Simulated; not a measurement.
The numbers below are computed, except where a source is named.
Task: These are the eigenvalues of the occupied orbitals of an atom or ion with whole-number occupations (Ry). Code: a radial shooting solver on a logarithmic mesh with Libxc functionals. Model: Dirac Kohn-Sham, PW91, spin-unpolarised, spherical densities, point nucleus.

| orbital | eigenvalue |
|---|---|
| 1s1/2 | -14919.18 |
| 2s1/2 | -3060.477 |
| 2p1/2 | -2963.216 |
| 2p3/2 | -2073.149 |
| 3s1/2 | -822.4938 |
| 3p1/2 | -780.0777 |
| 3p3/2 | -563.9588 |
| 3d3/2 | -506.1646 |
| 3d5/2 | -470.4820 |
| 4s1/2 | -236.9036 |
| 4p1/2 | -217.0485 |
| 4p3/2 | -155.1069 |
| 4d3/2 | -126.8897 |
| 4d5/2 | -117.1931 |
| 4f5/2 | -80.21229 |
| 4f7/2 | -77.34317 |
| 5s1/2 | -62.51372 |
| 5p1/2 | -53.77587 |
| 5p3/2 | -35.81702 |
| 5d3/2 | -23.86598 |
| 5d5/2 | -21.38323 |
| 6s1/2 | -11.79118 |
| 6p1/2 | -8.61723 |
| 5f5/2 | -7.21120 |
| 5f7/2 | -6.67016 |
| 6p3/2 | -4.71546 |
| 6d3/2 | -1.24708 |
| 7s1/2 | -0.99445 |
| 6d5/2 | -0.93476 |
| 7p1/2 | -0.36547 |

Which element is it, and in what charge state? The configuration may be excited. Open shells, if any, fill j = l - 1/2 first.

Result: Z = 114, flerovium, charge 0: Fl in [Rn] 5f14 6d10 7s2 7p2. The list shows which subshells hold electrons but not how many an open one holds; the 1s level, -7459.6 hartree, gives Z - s = 122.1 by -(Z - s)^2/2, which with screening and relativity narrows Z to a few neighbours, and the depths of the outer levels then fix element, charge and occupations together.

Time and hardware: the run behind this took 0.26 s of wall time on one thread (processor not recorded).
